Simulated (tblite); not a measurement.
C3H9SSi (charge +1).
Atom-mapped SMILES: `[CH3:1][Si+:2]([CH3:3])[CH2:4][SH:5]` (hydrogens: H6, H7, H8 on C1; H9, H10, H11 on C3; H12, H13 on C4; H14 on S5)

Geometry (GFN2-xTB, Å), atoms numbered from 1 in this order:
```xyz
14
C3H9SSi angstrom
C     -1.4537   -1.4390    0.5485
Si    -0.3049   -0.0178    0.1037
C     -0.5767    1.8193    0.4209
C      1.3912   -0.5116   -0.5534
S      2.0010   -0.5861    1.2046
H     -2.2224   -1.1269    1.2549
H     -1.9633   -1.8311   -0.3318
H     -0.9038   -2.2651    1.0020
H     -1.4993    2.1601   -0.0462
H     -0.6658    2.0326    1.4863
H      0.2334    2.4335    0.0240
H      1.9814    0.1876   -1.1346
H      1.4848   -1.5071   -0.9774
H      2.4974    0.6511    1.2562
```

Method: GFN2-xTB as coded in tblite; computed harmonic values from a numerical Hessian at the method's own geometry, unscaled. Against measured fundamentals such values can be off by several per cent, at times by over 20. Modes of hydrogen on sulfur can be 10 to 20 % off. One conformer, not necessarily the lowest.

Harmonic wavenumbers (cm⁻¹): 38.1, 69.3, 82.1, 85.7, 156.5, 176.2, 184.8, 298.3, 632.5, 667.5, 702.5, 784.2, 787.2, 793.9, 812.9, 835.3, 873.5, 881.7, 1002.0, 1098.7, 1347.8, 1353.8, 1384.9, 1397.0, 1400.2, 1404.5, 1413.9, 2417.6, 2990.8, 2999.0, 3005.8, 3007.6, 3013.4, 3025.2, 3028.8, 3043.4.

A = 3767, B = 2159, C = 1712 MHz; mass 105.019 u (most abundant isotopes); point group C1, symmetry number 1.

**Question.** Zero-point energy?

**Answer.** Half the sum of the wavenumbers: 23598 cm⁻¹ = 282.30 kJ/mol.

**Question.** Entropy at 200 K, 1 bar (ideal gas, RRHO, classical rotation)?

**Answer.** Translation 158.60, rotation 110.23, vibration 85.56: S = 354.4 J/(mol K).

**Question.** And Cp and H(200 K) − H(0)?

**Answer.** Cp = 104.68 J/(mol K), of which vibrations give 71.42 (their classical limit is 36 R = 299.3); H(200 K) − H(0) = 15.20 kJ/mol without the zero-point energy, 8.55 from vibrations.

**Question.** What must be added to the electronic energy to get the Gibbs energy at 200 K and 1 bar?

**Answer.** ZPE + [H(200 K) − H(0)] − T·S = 282.30 + 15.20 − 70.88 = 226.62 kJ/mol.

**Question.** How do the functions run with temperature in this model?

**Answer.** 
```
T (K)  S (J/(mol K))  Cp (J/(mol K))  H − H(0) (kJ/mol)  G − H(0) (kJ/mol)  ln q(vib)
  100          290.9            81.5               5.91             -23.18       2.31
  300          402.0           132.5              27.04             -93.56       7.55
  500          481.9           181.6              58.73            -182.21      11.83
  800          578.4           228.9             120.88            -341.82      17.51
 1000          631.9           250.5             168.92            -462.96      20.91
```

q(vib) and H(0) count from the zero-point level.

**Question.** Blend soft modes into free rotors: weight 1/[1 + (100 cm⁻¹/ν̃)⁴] for the oscillator and the rest for a rotor with moment μB/(μ + B), μ = h/(8π²ν), B = 10⁻⁴⁴ kg m². What vibrational entropy results?

**Answer.** 77.06 J/(mol K) in place of 85.56, which changes −T·S at 200 K by +1.70 kJ/mol.

**Question.** Which modes carry the vibrational entropy at 200 K?

**Answer.** 38.1 cm⁻¹: 19.10; 69.3 cm⁻¹: 14.19; 82.1 cm⁻¹: 12.81; 85.7 cm⁻¹: 12.47; 156.5 cm⁻¹: 7.75; 176.2 cm⁻¹: 6.88 J/(mol K); the other 30 give 12.36 together.

Hindered rotation and anharmonicity are outside this model. Other conformers, if any are populated, would add a mixing term that is left out. The structure is chiral; the term R ln 2 for an equal mix with its mirror image is left out.

Cost: the GFN2-xTB harmonic vibrations run behind this (14 atoms in its input) needed 0.22 s on one thread of AMD EPYC 9R45. The host was shared, so the time is rough.
